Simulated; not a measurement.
Isolated molecules relaxed with PBE0-D4/def2-TZVP; ΔE leaves out vibrations. CCSD(T)/CBS is the MP2 limit (def2-TZVPP, def2-QZVPP) plus CCSD(T) − MP2 in def2-TZVPP, frozen cores. This one scheme is used for every species. DFT in def2-TZVPP. B3LYP here is the variant with VWN-RPA as its local correlation; programs differ in this. For Ge outer-core shells are correlated without core-valence functions, which leaves a few kJ/mol of doubt a bond. Scalar relativity is left out up to krypton. One conformer a species, not always the lowest.

`[GeH3][CH]1[SiH2][SiH2]1` + `C#CCO` → `C#C[CH](O)[GeH3]` + `C1[SiH2][SiH2]1`  (formal exchange of groups at a Ge–C bond)

`[GeH3][CH]1[SiH2][SiH2]1`:

```xyz
12

Ge    1.382   -1.140    0.037
C    -0.332   -0.329    0.454
Si   -1.379    0.327   -0.983
Si   -0.408    1.557    0.621
H     2.281   -1.189    1.287
H     1.191   -2.569   -0.506
H     2.080   -0.290   -1.042
H    -0.863   -0.902    1.214
H    -2.827    0.015   -0.934
H    -0.801    0.160   -2.337
H     0.872    2.279    0.427
H    -1.196    2.081    1.762
```

`C#CCO`:

Cartesian coordinates in Å:
```
C -1.774 -0.051 -0.594
C -0.641 -0.206 -0.230
C 0.731 -0.356 0.239
O 1.503 0.816 0.097
H -2.777 0.081 -0.927
H 0.713 -0.701 1.282
H 1.237 -1.129 -0.346
H 1.009 1.546 0.479
```

`C#C[CH](O)[GeH3]`:

Cartesian coordinates in Å:
```
C -2.216 -0.437 -0.835
C -1.263 -0.379 -0.104
C -0.067 -0.304 0.706
O 0.580 -1.556 0.876
Ge 1.192 1.039 -0.075
H -3.071 -0.490 -1.466
H -0.325 0.040 1.711
H 0.630 -1.982 0.015
H 1.654 0.489 -1.434
H 0.491 2.394 -0.263
H 2.395 1.187 0.869
```

`C1[SiH2][SiH2]1`:

Z-matrix (Å, degrees):
```
C
Si 1 1.897
Si 1 1.897 2 72.6
H 1 1.088 2 117.1 3 112.0
H 1 1.088 2 117.1 3 -112.1
H 2 1.482 1 116.2 3 -111.6
H 2 1.482 1 116.2 3 111.6
H 3 1.482 1 116.2 2 111.6
H 3 1.482 1 116.2 2 -111.6
```

| level | ΔE (kJ/mol) |
| --- | --- |
| r2SCAN-D4 | 25.2 |
| B3LYP-D4 | 26.1 |
| ωB97X-V | 29.6 |
| ωB97M-V | 29.3 |
| PBE | 21.2 |
| MP2/def2-TZVPP | 35.6 |
| CCSD/def2-TZVPP | 33.7 |
| HF/def2-QZVPP | 37.0 |

**Question.** What does CCSD(T)/CBS give? (Best estimate.)

**Answer.** The calculation gave: +33.8 kJ/mol. The listed levels differ from it by -8.6, -7.7, -4.2, -4.5, -12.6, 1.8, -0.1, 3.2 kJ/mol.

Largest T1 diagnostic among the species: 0.013.

The D4 term adds +3.2 kJ/mol with B3LYP and +1.8 kJ/mol with PBE0; it sums over pairs of atoms, weighted by their polarisabilities, and B3LYP, whose exchange is more repulsive, gets the larger term. From PBE to PBE0 (25 % exact exchange), in def2-TZVPP and without D4, ΔE moves by +6.2 kJ/mol.

CCSD(T)/CBS has its own doubt, a few kJ/mol and more with outer-core shells, so smaller differences from it don't rank the levels.

Wall times of runs on species here (8 to 12 atoms): PBE0-D4/def2-TZVPP single point (4 runs), 1.2 to 3.4 s each on 2 to 4 threads; B97M-V/def2-TZVPP single point (2 runs), 3.3 to 6.5 s each on 2 to 4 threads; CCSD(T)/def2-QZVPP single point, 6 s on one NVIDIA H100 GPU, with 2 threads; wB97M-V/def2-TZVPP single point (4 runs), 4 to 13 s each on 2 to 4 threads; MP2/def2-QZVPP single point (3 runs), 18 to 29 s each on 2 to 4 threads; CCSD(T)/def2-TZVPP single point (4 runs), 21 s to 4.1 min each on 2 to 4 threads. They ran on various AMD EPYC, Arm Neoverse and Intel Xeon processors. The hosts and some GPUs were shared with other jobs. The program was a development build.
